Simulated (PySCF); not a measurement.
Caution: the highest occupied level lies above zero: the isolated polyanion is unbound against loss of an electron, or held by its Coulomb barrier alone, so the level follows the basis.

B3LYP has the VWN-RPA correlation part, as in Gaussian. Delta-SCF ions had no search for a lower state. 

Z-matrix (Å, degrees):
```
B
H 1 1.2208
B 1 1.7141 2 119.91
H 3 1.2167 1 129.17 2 -7.70
B 1 1.7141 2 119.91 3 -148.04
H 5 1.2167 1 129.16 2 7.69
B 5 1.7141 6 129.17 1 -180.00
H 7 1.2208 5 119.91 6 7.70
B 3 1.7141 4 129.17 1 -95.24
H 9 1.2208 3 119.91 4 7.70
B 7 1.7141 8 119.91 5 148.04
H 11 1.2167 7 129.17 8 -7.70
B 3 1.7141 4 129.17 1 179.99
H 13 1.2208 3 119.91 4 -7.69
B 5 1.7141 6 129.17 1 95.23
H 15 1.2208 5 119.91 6 -7.69
B 3 1.7141 4 129.16 1 84.76
H 17 1.2208 3 119.91 4 7.69
```
Charge -2, spin multiplicity 1.

Question: Predict the vertical detachment energy (Delta-SCF), total energy and HOMO from PySCF with B3LYP-D3(BJ)/def2-SVPD // PBE0-D3(BJ)/def2-SVPD.

Answer: 
| Property | Result |
|---|---|
| vertical detachment energy (Delta-SCF) | -1.22 eV |
| total energy | -229.0334 Ha |
| HOMO | 2.96 eV |
